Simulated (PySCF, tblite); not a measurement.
Isomers of C5H13ClSi2. All values are computed: GFN2-xTB (tblite) harmonic vibrations without scaling, gas phase. Against measured fundamentals such values can be off by several per cent, at times by over 20. Modes of hydrogen on silicon can be 10 to 20 % off. One conformer each.

Electronic energies: PBE0/pcSseg-1 single points on the GFN2-xTB geometries (PySCF, gas phase).

```
                      SMILES  electronic energy, lowest = 0 (kJ/mol)
    [SiH3]C[Si@@H](Cl)CC1CC1                                     0.0
   C=C([SiH3])[Si@@H](Cl)CCC                                     4.0
C=C[SiH2][C@@](C)(Cl)C[SiH3]                                   175.0
 C[C@@H]1[SiH2]CC[Si@@H]1CCl                                    43.3
    C=C(C)[Si@H](C)[SiH2]CCl                                   126.8
   C=C(C)[Si@@H](Cl)[SiH2]CC                                     3.3
```

**Question.** How do GFN2-xTB zero-point energies change the relative energies?

**Answer.** 
```tsv
SMILES	ZPE (kJ/mol)	of it from modes above 1550 cm⁻¹	electronic (kJ/mol)	with ZPE, lowest = 0 (kJ/mol)	lowest mode (cm⁻¹)	rings
[SiH3]C[Si@@H](Cl)CC1CC1	419.6	217.0	0.0	0.0	34	1
C=C(C)[Si@@H](Cl)[SiH2]CC	421.6	229.9	3.3	5.3	6	0
C=C([SiH3])[Si@@H](Cl)CCC	417.0	225.5	4.0	1.5	19	0
C[C@@H]1[SiH2]CC[Si@@H]1CCl	427.4	218.9	43.3	51.1	21	1
C=C(C)[Si@H](C)[SiH2]CCl	415.9	230.1	126.8	123.2	20	0
C=C[SiH2][C@@](C)(Cl)C[SiH3]	405.8	221.9	175.0	161.3	18	0
```

The zero-point energies span 21.6 kJ/mol, from `C=C[SiH2][C@@](C)(Cl)C[SiH3]` to `C[C@@H]1[SiH2]CC[Si@@H]1CCl`. The lowest isomer stays, but the order above it changes.

**Question.** And how do the electronic energies of GFN2-xTB itself compare?

**Answer.** `[SiH3]C[Si@@H](Cl)CC1CC1` 0.0; `C=C(C)[Si@@H](Cl)[SiH2]CC` 42.3; `C=C([SiH3])[Si@@H](Cl)CCC` 31.1; `C[C@@H]1[SiH2]CC[Si@@H]1CCl` 107.3; `C=C(C)[Si@H](C)[SiH2]CCl` 191.4; `C=C[SiH2][C@@](C)(Cl)C[SiH3]` 145.0 kJ/mol, lowest = 0. Against the energies above, taken from the same isomer `[SiH3]C[Si@@H](Cl)CC1CC1`, the largest difference is 64.6 kJ/mol.

Wall times with 21 atoms in the input: PBE0/pcSseg-1 NMR shielding in PySCF (6 runs), 67 s to 2.9 min each. They ran on one thread of various AMD EPYC, Arm Neoverse and Intel Xeon processors. The times give a sense of scale. The hosts were shared with other jobs.
